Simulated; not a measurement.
Compare A (`C[SiH]1OB1O`) with its isomer B (`O=CBO[SiH3]`).

Isolated molecules relaxed with PBE0-D4/def2-TZVP; ΔE leaves out vibrations. CBS: MP2 limit from def2 TZ/QZ plus the TZ coupled-cluster correction, frozen cores. Functionals use def2-TZVPP. B3LYP here is the variant with VWN-RPA as its local correlation; programs differ in this. One conformer a species, not always the lowest.

A:

```xyz
10

C     0.468    0.457    1.662
Si   -0.664    0.148    0.222
O    -0.011    0.616   -1.321
B    -0.227   -0.730   -1.391
O    -0.014   -1.619   -2.373
H     1.466    0.057    1.474
H     0.069   -0.020    2.561
H     0.549    1.529    1.862
H    -1.990    0.771    0.470
H     0.354   -1.210   -3.166
```

B:

```xyz
10

O     0.847    1.482    0.207
C    -0.214    1.493    0.794
B    -1.156    0.185    0.716
O    -0.692   -0.837   -0.001
Si    0.707   -1.106   -0.888
H    -0.501    2.403    1.365
H    -2.220    0.110    1.263
H     1.902   -1.078   -0.016
H     0.802   -0.169   -2.028
H     0.525   -2.484   -1.411
```

Question: Which isomer does CCSD(T)/CBS put lower? Give the gap. (Estimate.)

Answer: the program gave: A, by 127.5 kJ/mol.

Question: Give E(B) − E(A) in kJ/mol with CCSD/def2-TZVPP, HF/def2-TZVPP, MP2/def2-TZVPP, CCSD(T)/def2-TZVPP, PBE-D4, B3LYP-D4, r2SCAN-D4. (An estimate is asked.)

Answer: Computed: CCSD/def2-TZVPP 119.0, HF/def2-TZVPP 77.5, MP2/def2-TZVPP 135.9, CCSD(T)/def2-TZVPP 122.6, PBE-D4 147.9, B3LYP-D4 117.0, r2SCAN-D4 145.1. None reverses the order clearly.

Largest T1 diagnostic: 0.015.

The D4 term adds −3.1 kJ/mol with B3LYP and −1.6 kJ/mol with PBE0; it sums over pairs of atoms, weighted by their polarisabilities, and B3LYP, whose exchange is more repulsive, gets the larger term. In def2-TZVPP, CCSD(T) changes the Hartree–Fock value by +45.1 kJ/mol (the triples alone add +3.6 kJ/mol) and MP2 changes it by +58.4 kJ/mol.

Wall-clock times of runs on species here (10 atoms): PBE-D4/def2-TZVPP single point (2 runs), 2.1 to 2.2 s each; PBE0-D4/def2-TZVPP single point (2 runs), 2.2 to 2.3 s each; B3LYP-D4/def2-TZVPP single point (2 runs), 3.6 to 3.7 s each; PBE0-D4/def2-TZVP relaxation (2 runs), 24 s each; CCSD(T)/def2-TZVPP single point (2 runs), 1.7 min each; PBE0-D4/def2-TZVP vibrational analysis, 1.9 min. They ran on 4 threads of Arm Neoverse V1 (where recorded). Some hosts were shared with other jobs. The program was a development build.
